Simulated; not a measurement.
Results of a calculation; reference values are marked as such.
A nucleus of charge 88.8 with 89 electrons, 89 electrons, occupied as [Rn] 6d1 7s2.

Code: a radial shooting solver on a logarithmic mesh with Libxc functionals. Model: non-relativistic Kohn-Sham, PBEsol, spin-polarised, spherical densities, point nucleus; open shells are filled with parallel spins first (spin-orbit coupling, left out, can overturn this in heavy ions); relativity is left out, which matters for an element this heavy.

Energy parts (hartree):
part                       energy
total                 -23594.7843
kinetic                23589.3659
electron-nucleus      -56001.2264
Hartree                 9223.0123
exchange-correlation    -405.9362

Orbitals (lengths in bohr, moments of r in powers of bohr; <r^-3> diverges for s and p1/2; r(max) is where P^2 peaks; r(90%) holds 90 % of the orbital's charge):
orbital  occ.  eigenvalue (hartree)   r(max)  <r^-3>  r(90%)
1s down     1             -3428.103  0.01131       -  0.0303
1s up       1             -3428.103  0.01131       -  0.0303
2s up       1             -589.6023  0.06127       -   0.109
2s down     1             -589.6018  0.06126       -   0.109
2p up       3             -569.6908  0.04743   25170  0.0971
2p down     3             -569.6904  0.04743   25170  0.0971
3s up       1             -146.3600   0.1660       -   0.260
3s down     1             -146.3597   0.1660       -   0.260
3p up       3             -136.6966   0.1557    5647   0.252
3p down     3             -136.6964   0.1557    5647   0.252
3d up       5             -118.6323   0.1215    1023   0.226
3d down     5             -118.6319   0.1215    1023   0.226
4s up       1             -35.80764   0.3640       -   0.546
4s down     1             -35.80730   0.3640       -   0.546
4p up       3             -31.41670   0.3611    1426   0.553
4p down     3             -31.41633   0.3611    1426   0.553
4d up       5             -23.24898   0.3494   235.2   0.564
4d down     5             -23.24853   0.3494   235.2   0.564
4f up       7             -11.99941   0.2995   58.60   0.580
4f down     7             -11.99894   0.2995   58.60   0.580
5s up       1              -7.55367   0.7604       -    1.14
5s down     1              -7.55241   0.7604       -    1.14
5p up       3              -5.91421   0.7876   321.1    1.20
5p down     3              -5.91304   0.7877   321.1    1.20
5d up       5              -3.09190   0.8593   42.65    1.40
5d down     5              -3.09075   0.8593   42.65    1.40
6s up       1              -1.12158    1.658       -    2.58
6s down     1              -1.11208    1.654       -    2.57
6p up       3              -0.67999    1.831   50.09    2.97
6p down     3              -0.66715    1.825   50.86    2.95
6d up       1              -0.09418    2.517   3.140    5.13
7s up       1              -0.09241    4.331       -    7.27
7s down     1              -0.08282    4.445       -    7.51
6d down     0              -0.07746    2.507   3.084    5.33

The highest occupied level is 7s down at -2.254 eV. The density falls to 0.001 e/bohr^3 at r = 5.79 bohr.

Run time: the run behind this needed 0.26 s of wall time on one thread (processor not recorded).
